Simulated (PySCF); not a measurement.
Po⁺ (polonium, charge +1) across methods

[Xe] 4f14 5d10 6s1 6p4, high-spin 4P determinant (an excited configuration). Computed with PySCF 2.14 in x2c-QZVPPall, with the spin-free X2C one-electron Hamiltonian (Gaussian nucleus).

| method | E (hartree) | mean ε 6s α (eV) | mean ε 6p α (eV) | mean ε 6p β (eV) | Σ⟨r²⟩ (bohr²) | ⟨S²⟩ |
| --- | --- | --- | --- | --- | --- | --- |
| PBE0 | -22197.14 | -28.821 | -15.805 | -13.411 | 64.12 | 3.756 |
| r2SCAN | -22197.36 | -27.651 | -15.048 | -12.703 | 64.07 | 3.761 |
| UHF | -22191.14597 | -34.321 | -18.885 | -14.367 | 64.97 | 3.769 |
| PBE | -22197.46 | -26.687 | -14.549 | -12.687 | 64.19 | 3.754 |
| LDA | -22184.26 | -26.902 | -14.664 | -12.924 | 64.09 | 3.753 |

Spin-orbit coupling is strong in this species (close to jj coupling), so the high-spin LS determinant is a model state, not a physical level.
